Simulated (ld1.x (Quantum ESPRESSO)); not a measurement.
# Varying the TM potential for neptunium (Np)

Base potential:

ld1.x (Quantum ESPRESSO) 7.5 input, shortened:

```
&input
   title='Np', zed=93., rel=1, dft='PBESOL', iswitch=3,
   config='[Rn] 5f4 6d1 7s1.75 7p0.25'
 /
 &inputp
   pseudotype=2, tm=.true., lloc=1,
   nlcc=.false.
 /
4
6S  1  0   2.00   0.00  2.20  2.20  0.0
6D  3  2   1.00   0.00  4.10  4.10  0.0
5F  4  3   4.00   0.00  1.80  1.80  0.0
6P  2  1   6.00   0.00  2.30  2.30  0.0
 &test
   configts(1)='5f4 6s2 6p6 6d1 7s1.75 7p0.25'
 /
```

Occupied shells without a wave of their own: 7p, 7s. They enter only through the test configuration that unscreens the potential.

Cutoffs, loose and tight: the cutoffs (Ry, on a coarse ladder) from which the occupation-weighted sum of valence levels, in a spherical-Bessel basis at the reference potential, stays within 10 and 1 mRy of its value at 400 Ry. They do not see the model core or the augmentation charge, which bear on the density cutoff. Test errors are all-electron minus pseudo excitation energies from the reference, over the configurations 5f4 6s2 6p6 6d1 7s2 7p0; 5f4 6s2 6p6 6d1 7s1 7p0; 5f4 6s2 6p6 6d1 7s0 7p0; 5f3 6s2 6p6 6d0 7s0 7p0; 5f4 6s2 6p6 6d0 7s0 7p0; 5f4 6s2 6p6 6d2 7s1 7p0; 5f4 6s2 6p6 6d1 7s0 7p1. A dash means not determined; rows that change the core or the reference have their own tests. The largest error is taken over the tests solved by every variant that gives reliable tests at all: 5f3 6s2 6p6 6d0 7s0 7p0; 5f4 6s2 6p6 6d0 7s0 7p0; 5f4 6s2 6p6 6d1 7s0 7p0; 5f4 6s2 6p6 6d1 7s1 7p0; 5f4 6s2 6p6 6d1 7s2 7p0; 5f4 6s2 6p6 6d2 7s1 7p0.

| change | outcome | cutoff, loose | cutoff, tight | bound ghosts | largest test error (meV) |
| --- | --- | --- | --- | --- | --- |
| base | generated, misses its reference levels by 0.93 eV | 90 Ry | 100 Ry | none | -812 |
| all radii scaled by about 0.96 (s 2.10, p 2.20, d 3.92, f 1.72 bohr) | generated, misses its reference levels by 0.63 eV | 100 Ry | 110 Ry | none | +1293 |
| wave 6d (bound): rc 4.10 bohr becomes 6d (bound): rc 3.24 bohr | failed: run_pseudo: Errors in PS-KS equation | – | – | – | – |
| reference 5f4 6s2 6p6 6d1 7s2 7p0 | generated, misses its reference levels by 0.91 eV | 90 Ry | 100 Ry | none | -3938 over the solved tests; 1 of 7 tests not solved or not reliable |
| functional LDA (PZ) | failed: run_pseudo: Errors in PS-KS equation | – | – | – | – |
| local potential all-electron potential smoothed inside 1.35 bohr (lloc = -1) | failed: run_pseudo: Errors in PS-KS equation | – | – | – | – |
| wave 6s (bound): rc 2.20 bohr becomes 6s (bound): rc 2.84 bohr | generated, misses its reference levels by 1.48 eV | 90 Ry | 100 Ry | none | -2747 |
| wave 5f (bound): rc 1.80 bohr becomes 5f (bound): rc 1.86 bohr | failed: run_pseudo: Errors in PS-KS equation | – | – | – | – |
| wave 6p (bound): rc 2.30 bohr becomes 6p (bound): rc 2.44 bohr | generated, misses its reference levels by 1.27 eV | 90 Ry | 100 Ry | none | -1878 |
| wave 5f (bound): rc 1.80 bohr becomes 5f (bound): rc 2.46 bohr | failed: run_pseudo: Errors in PS-KS equation | – | – | – | – |

Run times: 10 timed runs behind this (5 unconverged or failed) lasted 0.63 to 9.9 s of wall time each (median 3.5 s), on one thread (processor not recorded).
